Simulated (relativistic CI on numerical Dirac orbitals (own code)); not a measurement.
Method of calculation: Dirac-Coulomb-Breit CI, KLI orbitals optimised for each configuration, a model potential for QED, unscaled Slater integrals (own radial code, finite nucleus).

Configurations in the expansion (outside the closed core [Kr] 4d10 4f14): 5s2 5p6 5d10, 5s2 5p6 5d9 5f, 5s2 5p6 5d9 6s, 5s2 5p6 5d9 5g, 5s2 5p5 5d10 5f, 5s2 5p6 5d9 6p, 5s2 5p5 5d10 5g, 5s 5p6 5d10 5f, 5s2 5p6 5d9 6d, 5s2 5p5 5d10 6s, 5s 5p6 5d10 5g, 5s2 5p6 5d9 6f, 5s2 5p6 5d9 7s, 5s2 5p5 5d10 6p, 5s2 5p6 5d9 7p, 5s2 5p6 5d9 6g, 5p6 5d10 5f2, 5p6 5d9 5f3, 5p6 5d9 5f2 6s, 5p6 5d9 5f2 5g, 5p5 5d10 5f3, 5p6 5d9 5f2 6p, 5p5 5d10 5f2 5g. Double excitations out of closed p, d and f shells are left out; levels of such configurations are missing from the list, as are those of other unlisted configurations, and high levels can miss mixing partners. These lack a partner that the ground configuration has and come out too high: 5s2 5p6 5d9 6d, 5s2 5p5 5d10 6s, 5s2 5p6 5d9 6f, 5s2 5p6 5d9 7s, 5s2 5p5 5d10 6p.

At this charge energies of transitions that change n are usually good to better than 1 %, and those within a shell (Δn = 0) to a few per cent.

Outline of the computed level scheme of Cn XXXV. Lowest level of each configuration: 5s2 5p6 5d10 1S_0 at 0.000 eV; 5s2 5p6 5d9 5f 3P°_0 at 196.530 eV; 5s2 5p6 5d9 6s 3D_3 at 236.376 eV; 5s2 5p6 5d9 6p 3P°_2 at 289.135 eV; 5s2 5p5 5d10 5f 3D_1 at 404.223 eV; 5s2 5p6 5d9 5g 3I_7 at 425.985 eV.

Some strong electric-dipole decays among the lowest 45 levels: 5s2 5p6 5d9 5f 1P°_1 → 5s2 5p6 5d10 1S_0 (1.1e+13 s⁻¹); 5s2 5p6 5d9 6p 3D°_1 → 5s2 5p6 5d10 1S_0 (3.1e+12 s⁻¹); 5s2 5p6 5d9 6p 1P°_1 → 5s2 5p6 5d10 1S_0 (2.8e+12 s⁻¹); 5s2 5p6 5d9 5g 3I_6 → 5s2 5p6 5d9 5f 3H°_5 (1.5e+12 s⁻¹); 5s2 5p6 5d9 5g 3I_7 → 5s2 5p6 5d9 5f 3H°_6 (1.4e+12 s⁻¹); 5s2 5p5 5d10 5f 3G_4 → 5s2 5p6 5d9 5f 3H°_5 (9.7e+11 s⁻¹); 5s2 5p5 5d10 5f 3G_5 → 5s2 5p6 5d9 5f 3H°_6 (6.9e+11 s⁻¹); 5s2 5p6 5d9 6p 3F°_3 → 5s2 5p6 5d9 6s 3D_2 (6.2e+11 s⁻¹).

LS names give the leading component of a level, which can be under half, so a name can repeat, a term be missing and a line seem to break the LS rules.

The calculation behind this took 4.3 s on one thread of Intel Xeon Platinum 8488C (Sapphire Rapids). The host was shared, so the time is rough.
